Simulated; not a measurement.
Question: The roentgenium ion Rg3+ is in [Rn] 5f14 6d7 7s1. Calculated with a radial shooting solver on a logarithmic mesh with Libxc functionals: scalar-relativistic Kohn-Sham, BLYP, spin-polarised, spherical densities, finite nucleus; Fermi nuclear charge, rms radius of each element as measured or else 0.836 A^(1/3) + 0.57 fm. Open shells are filled with parallel spins first. One electron is removed from 6d, 6p, 5f, 7s in turn, with full relaxation. Which removal costs least, and what does each cost?

Answer: 7s 42.817 eV; 6d 43.754 eV; 6p 97.848 eV; 5f 109.26 eV. The 7s electron leaves first.

Cost: 5 timed runs behind this took 0.29 to 0.3 s of wall time each (median 0.3 s), on one thread (processor not recorded).
